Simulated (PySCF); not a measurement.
Species: Sn(iPr)Me3, C6H16Sn.
Bonds: Sn1–C2, Sn1–C12, Sn1–C16, Sn1–C20, C2–C3, C2–C4. Hydrogens: H5 on C2; H6, H7, H8 on C3; H9, H10, H11 on C4; H13, H14, H15 on C12; H17, H18, H19 on C16; H21, H22, H23 on C20.

Theory: PBE0-D3(BJ)/def2-SVP geometry optimisation, gas phase, def2 core potentials past Kr (PySCF 2.14.0).

Problem. List the bond lengths, angles and torsions at this level.

Solution. 
| bond | length (Å) |
| --- | --- |
| Sn1–C2 | 2.180 |
| Sn1–C12, Sn1–C16, Sn1–C20 | 2.159 |
| C2–C3, C2–C4 | 1.524 |
| C2–H5 | 1.105 |
| C3–H6 and 5 like bonds | 1.103 |
| C12–H13 and 8 like bonds | 1.100 |

Bonds in one row agree within 0.01 Å and their mean is given. A selection of angles:
| angle | degrees |
| --- | --- |
| C2–Sn1–C12 | 108.4 |
| C2–Sn1–C16 | 109.9 |
| C12–Sn1–C16 | 109.4 |
| Sn1–C2–C3 | 110.9 |
| Sn1–C2–H5 | 105.2 |
| C3–C2–C4 | 112.2 |
| C3–C2–H5 | 108.7 |
| C2–C3–H6 | 112.3 |
| H6–C3–H7 | 107.3 |
| Sn1–C12–H13 | 110.5 |
| Sn1–C12–H14 | 110.3 |
| H13–C12–H14 | 108.5 |
| H14–C12–H15 | 108.5 |

Torsions: C12–Sn1–C2–C3 66° (synclinal). The mirror-image conformer, all signs reversed, is as good.

The 4 C–Sn bonds span 2.159 Å (Sn1–C16) to 2.180 Å (Sn1–C2), a spread of 0.021 Å. Sn1 (tin bonded to 4 C) is tetrahedral (angles from 108.4° to 110.0°).

Point group: near Cs, missed by 0.17 Å at most; the miss may be what the optimiser left on a soft mode. No PBE0-D3(BJ)/def2-SVP frequencies stand behind this structure, so it isn't proved a minimum.

Cost: the PBE0-D3(BJ)/def2-SVP geometry optimisation behind this (23 atoms in its input) needed 6.1 min (wall time) on one thread of AMD EPYC, with a peak memory of 0.89 GiB. The host was shared with other jobs, which can slow a run.
